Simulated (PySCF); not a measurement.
## Substituent effects on chemical shifts

Parent skeleton `[CH:1]#[C:2][C:3]([F:4])([F:5])[F:6]`; one hydrogen on atom 1 is replaced by X. Hydrogens on one atom are averaged.

[PySCF 2.14: GIAO PBE0/pcSseg-1 shieldings; geometry: PBE0-D3(BJ)/def2-SVP; one averaged value for each set of equivalent atoms; no solvent; one computed conformer; non-relativistic]

δ = σ(ref) − σ, references computed at the same level: $^{13}$C (184.41 ppm) against TMS; $^{19}$F (177.25 ppm) vs CFCl3.

Parent (X = H): C1 81.3, C2 74.7, C3 118.4, F4/F5/F6 -63.6 ppm. Effects are Δδ = δ(X) − δ(H), positive for deshielding.

(1) Order these by the shift of C1, most shielded first.
A. X = CH2F
B. X = BCl2
C. X = iPr
D. X = CHF2
E. X = C2H5
F. X = COO-

(2) Order these by the shift of C2, most shielded first.
A. X = iPr
B. X = BCl2
C. X = CHF2
D. X = CHO
E. X = COO-
F. X = cPr

## Answers

(1) D (+1.2 ppm), A (+5.3 ppm), B (+9.7 ppm), E (+13.8 ppm), C (+17.6 ppm), F (+20.6 ppm).

(2) E (-20.1 ppm), F (-6.1 ppm), A (-0.5 ppm), C (+6.1 ppm), D (+8.5 ppm), B (+31.7 ppm).

Unscaled 19F shifts against computed CFCl3 carry errors that often reach 10 to 50 ppm.

Cost: 9 timed runs behind this (PBE0/pcSseg-1 NMR shielding; inputs of 7 to 16 atoms) took 7 to 42 s of wall time each (median 16 s), on one thread of various Arm Neoverse processors. The hosts were shared with other jobs, which can slow a run.
